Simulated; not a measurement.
A nudged elastic band was laid between two geometries of CH₆BFSi (10 atoms, charge 0, multiplicity 1).

Method: RKS PBE0-D4/6-31G*.

```
movable images  : 7
climbing image  : yes
spring          : 5.0 eV/Å²
optimiser       : quadratic models (default)
start path      : IDPP
force threshold : 0.05 eV/Å
iteration limit : 31
end points      : relaxed
```

Initial state:

```xyz
10
Properties=species:S:1:pos:R:3
F -2.422 -0.030 0.348
B -1.240 0.267 0.882
C -0.092 0.792 -0.017
Si 0.969 -0.664 -0.604
H -1.118 0.059 2.060
H 0.581 1.458 0.536
H -0.463 1.305 -0.912
H 0.152 -1.613 -1.410
H 2.097 -0.173 -1.444
H 1.534 -1.401 0.561
```

Final state:

```xyz
10
Properties=species:S:1:pos:R:3
F -2.125 0.872 -0.855
B -1.483 0.393 0.207
C 0.028 0.687 0.398
Si 1.055 -0.712 -0.364
H -2.125 -0.296 0.955
H 0.299 0.722 1.459
H 0.336 1.619 -0.091
H 0.718 -2.013 0.278
H 0.790 -0.823 -1.825
H 2.507 -0.449 -0.162
```

Question: Which bonds break or form, and what moves?

Answer: No bond is made or broken. The dihedral B2–C3–Si4–H8 goes from 61 to -59°. The two ends are copies of one structure, up to a mirror image or an exchange of like atoms.

Question: Give the energies along the band, and the barrier.

Answer: The forces met the threshold. The highest image is number 4 of 0 to 8, 1.0 kcal/mol above the ends, which have the same energy within 2 meV. A vibrational analysis at the climbing image gives one clearly imaginary mode, 121i cm⁻¹: a first-order saddle point.

| image | path coordinate (Å) | energy (kcal/mol) | dihedral B2–C3–Si4–H8 (°) |
| --- | --- | --- | --- |
| 0 | 0.00 | 0.0 | 61 |
| 1 | 0.51 | 0.1 | 47 |
| 2 | 1.03 | 0.5 | 32 |
| 3 | 1.54 | 0.9 | 17 |
| 4 | 2.06 | 1.0 | 2 |
| 5 | 2.58 | 0.8 | -14 |
| 6 | 3.10 | 0.5 | -29 |
| 7 | 3.63 | 0.1 | -44 |
| 8 | 4.15 | 0.0 | -59 |

Question: What is the geometry of the highest image?

Answer: 
```xyz
10
Properties=species:S:1:pos:R:3
F -2.333 0.448 -0.483
B -1.422 0.308 0.476
C 0.034 0.786 0.238
Si 1.022 -0.691 -0.453
H -1.787 -0.240 1.482
H 0.518 1.098 1.170
H 0.091 1.601 -0.492
H 0.154 -1.891 -0.622
H 1.592 -0.355 -1.785
H 2.131 -1.062 0.468
```

Question: What are the harmonic wavenumbers there?

Answer: 121i, 82, 185, 382, 576, 617, 660, 797, 890, 937, 949, 955, 980, 1064, 1102, 1148, 1382, 1464, 2253, 2267, 2275, 2639, 3100, 3166 cm⁻¹.

The band took 5 iterations and about 4 core-minutes.

Time of the run: 4.6 min on 1 thread of AMD EPYC (Zen 3), with other jobs on the host, peak memory 0.16 GiB.
